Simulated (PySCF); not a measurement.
# `C(C)(C)I`, C$_{3}$H$_{7}$I: coupling constants with relativity

Geometry (Å), atoms numbered from 1 in this order:
```xyz
11

C    -1.4374   -0.0330    0.1160
C    -0.0058    0.4399    0.2334
C     1.0194   -0.6575    0.0568
I     0.3624    2.0291   -1.2292
H    -1.6288   -0.4890   -0.8671
H    -2.1550    0.7857    0.2636
H    -1.6275   -0.7986    0.8879
H     0.1512    0.9690    1.1837
H     0.8591   -1.4279    0.8308
H     2.0470   -0.2813    0.1564
H     0.9224   -1.1410   -0.9267
```

Method: indirect couplings at PBE/pcJ-1 (dyall-v2z on I), gas phase, finite nuclei, structure from PBE0-D3(BJ)/def2-SVP; PySCF integrals, density fitting.

Non-relativistic values:
| coupling | atoms | J (Hz) |
| --- | --- | --- |
| 1J(127I,13C) | I4 – C2 | -59.4 |
| 2J(127I,13C) | I4 – C1/C3 | 5.6 |
| 2J(127I,1H) | I4 – H8 | 22.9 |
| 3J(127I,1H) | I4 – H5/H6/H7/H9/H10/H11 | 12.2 |

**Question.** What do scalar relativity and two-component X2C with spin–orbit coupling give?

**Answer.** 
```csv
coupling,atoms,scalar (Hz),with spin–orbit (Hz)
"1J(127I,13C)",I4 – C2,-87.2,-57.7
"2J(127I,13C)",I4 – C1/C3,5.5,2.4
"2J(127I,1H)",I4 – H8,33.0,27.3
"3J(127I,1H)",I4 – H5/H6/H7/H9/H10/H11,11.0,13.8
```

The largest listed coupling, 1J(127I,13C), ends at 0.97 times its non-relativistic value: scalar relativity adds -27.8 Hz and spin–orbit coupling +29.5 Hz. Equivalent partners are averaged, as under fast rotation. In the static structure 3J(127I,1H) spreads over 7.9, 4.6, 29.0, 29.0, 4.7, 7.8 Hz. Couplings to strongly quadrupolar nuclei (127I) are seldom resolved in solution.

Time and hardware: 3 timed runs behind this (PBE/pcJ-1 I:dyall-v2z indirect spin-spin coupling; inputs of 11 atoms) took 23 to 55 s of wall time each, on one thread of Arm Neoverse V1. The hosts were shared with other jobs.
